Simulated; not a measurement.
Reactions of C$_{5}$H$_{10}$O$_{2}$ (`CC(C)(C)C(=O)O`).

Calculated with an electronic-structure code (gas phase, PBE0-D4/def2-TZVP geometries, no zero-point term in ΔE). CBS: MP2 limit from def2 TZ/QZ plus the TZ coupled-cluster correction, frozen cores. This one scheme is used for every species. DFT in def2-TZVPP. def2 core potentials past Kr. For Ge, Ta, Te outer-core shells are correlated without core-valence functions, which leaves a few kJ/mol of doubt a bond. Scalar relativity is left out up to krypton. One conformer a species, not always the lowest.

```tsv
reaction	r2SCAN-D4 (eV)	LDA (SPW92) (eV)	MP2/CBS(def2) (eV)	RPA@PBE/def2-TZVPP (eV)
`CC(C)(C)C(=O)O` + `[OH][Ge][F]` → `CC(C)(C)[O][Ge][F]` + `O=CO`	0.52	0.54	0.60	0.49
`CC(C)(C)C(=O)O` + `[NH]=[Ta]([NH2])([NH2])[OH]` → `CC(C)(C)[N]=[Ta]([NH2])([NH2])[OH]` + `O=CO`	0.26	0.28	0.11	0.16
`CC(C)(C)C(=O)O` + H₂Te → `O=C(O)[TeH]` + `CC(C)C`	0.07	0.16	0.12	0.21
`CC(C)(C)C(=O)O` + `CC=N` → `C/C=N/C(=O)O` + `CC(C)C`	-0.07	-0.09	0.07	0.07
```

Q: Give the CCSD(T)/CBS values in the same order. (Estimate.)

A: The calculation gave: 0.56, 0.22, 0.17, 0.05 eV.

Largest T1 diagnostic: 0.018, for `[NH]=[Ta]([NH2])([NH2])[OH]`.

Wall times of runs on species here: PBE0-D4/def2-TZVP vibrational analysis (9 runs), 1.5 s to 4.7 min each. They ran on 2 to 4 threads of AMD EPYC or Intel Xeon 6975P-C (where recorded), plus one NVIDIA H100 GPU for one of the runs. Some shared hosts and GPUs; development build.
